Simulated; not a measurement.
The numbers below are computed, except where a source is named.
The lawrencium ion Lr2+, 101 electrons, occupied as [Rn] 5f14 7s1. Code: a radial shooting solver on a logarithmic mesh with Libxc functionals. Model: scalar-relativistic Kohn-Sham, r2SCAN, spin-polarised, spherical densities, finite nucleus; open shells are filled with parallel spins first (spin-orbit coupling, left out, can overturn this in heavy ions); meta-GGA in the generalised Kohn-Sham scheme; Fermi nuclear charge, rms radius 5.95 fm (estimated from 0.836 A^(1/3) + 0.57 fm).

Normalised radial functions P(r) = r R(r), r in bohr:

r,6p down,5f up,7s down
0.0005701,0.0015,0.0000,0.0264
0.0007788,0.0024,0.0000,0.0317
0.001064,0.0039,0.0000,0.0375
0.001453,0.0064,0.0000,0.0436
0.002002,0.0104,0.0000,0.0497
0.002735,0.0166,0.0000,0.0546
0.003736,0.0264,0.0000,0.0568
0.005145,0.0418,0.0000,0.0542
0.007029,0.0638,0.0001,0.0440
0.009602,0.0939,0.0003,0.0239
0.01312,0.1308,0.0008,-0.0069
0.01807,0.1679,0.0023,-0.0453
0.02468,0.1853,0.0067,-0.0761
0.03372,0.1551,0.0182,-0.0784
0.04606,0.0505,0.0462,-0.0323
0.06343,-0.1198,0.1097,0.0553
0.08666,-0.2460,0.2256,0.1143
0.1184,-0.1747,0.3954,0.0600
0.1617,0.1214,0.5564,-0.0917
0.2227,0.3488,0.5581,-0.1499
0.3043,0.1146,0.2442,0.0300
0.4157,-0.3859,-0.3452,0.2182
0.5725,-0.4326,-0.9147,0.0675
0.7821,0.1963,-1.0965,-0.2652
1.068,0.8392,-0.9058,-0.3012
1.46,0.9422,-0.5752,0.0721
2.01,0.5982,-0.2847,0.5202
2.746,0.2331,-0.1112,0.6716
3.752,0.0521,-0.0325,0.5005
5.125,0.0050,-0.0060,0.2254
7.058,0.0001,-0.0005,0.0576
9.643,0.0000,0.0000,0.0081

6p down: eigenvalue -47.053 eV, 4 radial nodes at r = 0.0510, 0.145, 0.327, 0.722 bohr, <r> = 1.49 bohr, 90 % of the charge inside 2.14 bohr. 5f up: eigenvalue -28.563 eV, 1 radial node at r = 0.350 bohr, <r> = 0.985 bohr, 90 % of the charge inside 1.56 bohr. 7s down (empty): eigenvalue -16.740 eV, 6 radial nodes at r = 0.0123, 0.0523, 0.135, 0.293, 0.609, 1.39 bohr, <r> = 3.03 bohr, 90 % of the charge inside 4.38 bohr.

The run behind this took 0.43 s on one thread (processor not recorded).
